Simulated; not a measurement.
## Redistribution: CH3Br + CF4 → CH3F + CBrF3

Species: CH3Br `CBr`, singlet; CF4 `FC(F)(F)F`, singlet; CH3F `CF`, singlet; CBrF3 (bromofluoroform) `FC(F)(F)Br`, singlet. The partners trade Br for F; both sit on C, so the bond types are kept.

Shapes, held fixed at every level: PBE0-D4/def2-TZVP. Programs: an electronic-structure code. The zero-point and thermal change to 298 K, harmonic and unscaled (PBE0-D4/def2-TZVP), is -0.3 kJ/mol.

**What was measured.** Tabulated heats of formation (Active Thermochemical Tables): CH3Br -36.4; CF4 -933.4; CH3F -236.6; CBrF3 -652.2 kJ/mol, which give ΔH(298 K) = +81.0 kJ/mol.

```tsv
level	kind	ΔH (kJ/mol)	computed − measured
r2SCAN-D4/def2-TZVPP	meta-GGA	+81.0	0.0
BHLYP-D4/def2-TZVPP	global hybrid	+86.4	+5.4
PBE0-D4/def2-TZVPP	global hybrid	+83.3	+2.3
wB97M-V/def2-TZVPP	range-separated hybrid	+82.6	+1.6
MP2/def2-TZVPP	perturbation theory	+89.5	+8.5
CCSD/def2-SVP	coupled cluster or CI	+103.6	+22.6
CCSD/def2-TZVPP	coupled cluster or CI	+91.0	+10.0
CCSD(T)/def2-TZVPP	coupled cluster or CI	+88.5	+7.5
```

Nearest: r2SCAN-D4/def2-TZVPP (0.0); farthest: CCSD/def2-SVP (+22.6). 6 of 8 levels lie within 10 kJ/mol. Relativity is left out for Br. Outer-core shells of Br are correlated in most correlated rows, in sets that cover them unevenly.

Run times: 28 timed runs behind this (inputs of 5 atoms) took 0.25 to 26 s of wall time each (median 2.3 s), on 2 to 4 threads of Arm Neoverse V2 (where recorded). Of these: CCSD(T)/def2-SVP single point (4 runs), 0.25 to 1.6 s each; PBE0-D4/def2-TZVP vibrational analysis (4 runs), 7.5 to 26 s each. This isn't a like-for-like benchmark. Some hosts were shared with other jobs. The program was a development build.
